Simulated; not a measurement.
A set of 12 reactions (group exchange), with CCSD(T)/CBS values in kJ/mol:

```tsv
reaction	ΔE
`N=C([SiH3])[SeH]` + CH₄ → `CC(=N)[SeH]` + SiH₄	15.4
`N#C[O][GaH2]` + `N#C[SiH](F)F` → `N#C[Si](F)(F)C#N` + `[OH][GaH2]`	-76.8
`F[SiH2]C#C[SiH2]Cl` + `C=C` → `C=C[SiH2]Cl` + `C#C[SiH2]F`	28.9
`FBN[SiH3]` + `[AlH2][O][SiH3]` → `[SiH3][O][AlH][SiH3]` + `NBF`	36.0
`C[CH](C)[Mg][NH2]` + `C=CBr` → `[NH2][Mg][Br]` + `C=CC(C)C`	-281.4
`CC(C)[NH][In]([Cl])[Cl]` + CH₄ → `[CH3][In]([Cl])[Cl]` + `CC(C)N`	25.5
`B[S][GaH][Cl]` + `B1C=C1` → `BC1=CB1` + `[SH][GaH][Cl]`	31.9
`CCC(C)=O` + `NBN` → `CCB(N)N` + `CC=O`	3.1
`F[SiH2]C[SiH2]F` + `[CH3][AlH2]` → `[CH3][AlH][CH2][SiH2]F` + `F[SiH3]`	-8.2
`[NH2][AlH][SiH3]` + `[SnH4]` → `[SiH3][AlH][SnH3]` + NH₃	49.3
`[SiH3]O/C=[N]\[GaH][Cl]` + `C=CCl` → `[Cl][GaH][Cl]` + `C=C/N=C/O[SiH3]`	-109.5
`CC[C@@H](C)[C@H](C)CC` + `C=N[SiH2]Cl` → `C/C=N\[SiH2]Cl` + `CCCC(C)CC`	-19.5
```

Program: an electronic-structure code. Geometries: PBE0-D4/def2-TZVP. ΔE: electronic, gas phase. CCSD(T)/CBS is the MP2 limit (def2-TZVPP, def2-QZVPP) plus CCSD(T) − MP2 in def2-TZVPP, frozen cores. This one scheme is used for every species. Double bonds are as drawn, so ΔE can hold a change between cis and trans. Functionals use def2-TZVPP. B3LYP here is the variant with VWN-RPA as its local correlation; programs differ in this. def2 core potentials past Kr. For Br, Ga, In, Mg, Se, Sn outer-core shells are correlated without core-valence functions, which leaves a few kJ/mol of doubt a bond. Scalar relativity is left out up to krypton. Each species was taken in one conformer, which may not be the lowest.

(1) Give the mean, mean absolute and largest difference (level minus CCSD(T)/CBS, kJ/mol) for: PBE-D4, PBE0-D4, ωB97M-V, B2PLYP, PBE, B3LYP, HF/def2-TZVPP, MP2/def2-TZVPP, SCS-MP2/def2-TZVPP, CCSD/def2-TZVPP, CCSD(T)/def2-TZVPP, HF/CBS(def2), MP2/CBS(def2), CCSD/CBS(def2). (Estimate.)

The largest T1 diagnostic in the set is 0.015, for `N#C[O][GaH2]` (customary mark 0.02).

CCSD(T)/CBS is a level of theory with its own doubt, and the functionals carry their triple-zeta basis error, so these figures describe this set and don't rank the functionals.

Answers

(1) The program gave:
```csv
level,mean,mean absolute,largest
PBE-D4,-1.6,8.9,-23.2
PBE0-D4,-2.8,7.1,22.9
ωB97M-V,0.1,4.6,10.6
B2PLYP,-0.1,5.0,11.7
PBE,-2.9,11.0,-24.0
B3LYP,-1.4,8.5,21.3
HF/def2-TZVPP,-2.1,17.7,-38.7
MP2/def2-TZVPP,1.1,2.5,8.3
SCS-MP2/def2-TZVPP,1.9,3.6,11.5
CCSD/def2-TZVPP,-0.1,3.4,7.5
CCSD(T)/def2-TZVPP,0.7,2.2,6.9
HF/CBS(def2),-1.9,17.8,-39.4
MP2/CBS(def2),0.4,2.2,9.4
CCSD/CBS(def2),-0.8,2.3,-6.1
```

Wall times of runs on species here (4 to 26 atoms): PBE-D4/def2-TZVPP single point (47 runs), 0.3 to 12 s each on 2 to 6 threads, plus one NVIDIA H100 GPU for 4 of the runs; wB97M-V/def2-TZVPP single point (47 runs), 0.9 to 27 s each on 2 to 6 threads, plus one NVIDIA H100 GPU for 4 of the runs; MP2/def2-QZVPP single point (32 runs), 4.2 to 52 s each on 2 to 6 threads, plus one NVIDIA H100 GPU for 4 of the runs; PBE0-D4/def2-TZVP vibrational analysis (39 runs), 1.7 s to 4.4 min each on 2 to 4 threads, plus one NVIDIA H100 GPU for 2 of the runs. They ran on various AMD EPYC, Arm Neoverse and Intel Xeon processors (where recorded). Some hosts and some GPUs were shared, and the program was a development build.
